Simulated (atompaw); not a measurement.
Building the PAW (atompaw) potential for Sm (Z = 62) (PBEsol, scalar-relativistic).

```
Element                 : Sm
Generator               : atompaw 4.2.0.5
Type                    : PAW
Functional              : PBEsol
Relativity              : scalar-relativistic
Frozen core             : [Kr] 4d10
Valence charge          : 16
Reference configuration : 4f6 5s2 5p6 5d0 6s2 6p0
Partial waves           : 5s (bound): rc 2.40 bohr; 6s (bound): rc 1.95 bohr; 5p (bound): rc 2.75 bohr; 6p (bound, empty): rc 2.75 bohr; 5d (bound, empty): rc 2.65 bohr; 5d channel at 0.39 Ry: rc 2.75 bohr; 4f (bound): rc 1.85 bohr; 4f channel at 2.2 Ry: rc 1.85 bohr
Local potential         : troulliermartins scheme with l = 4 at 0 Ry, radius 2.55 bohr
Core correction         : smooth core density matched at 2.65 bohr
Augmentation charge     : besselshape compensation charge, radius 2.25 bohr; PAW radius 2.75 bohr; waves and projectors: custom rrkj vanderbiltortho
```

Question: Estimate the cutoffs (Ry, on a coarse ladder) from which the occupation-weighted sum of valence levels, in a spherical-Bessel basis at the reference potential, stays within 10 and 1 mRy of its value at 400 Ry.

Answer: 40 Ry and 60 Ry.

Question: Does the potential have ghost states?

Answer: No extra level below or beside the all-electron valence levels (s, p, d, f tested).

Question: Is the overlap operator S = 1 + Σ q|β⟩⟨β| positive definite (Bessel basis up to 400 Ry)?

Answer: Barely: its lowest eigenvalue is 0.001 (p channel).

Question: Which valence shell sets the plane-wave cutoff?

Answer: 4f: its level needs 40 Ry to come within 1 mRy, against 12 Ry for 6s.

The atompaw run behind this took 19 s of wall time on one thread (processor not recorded).
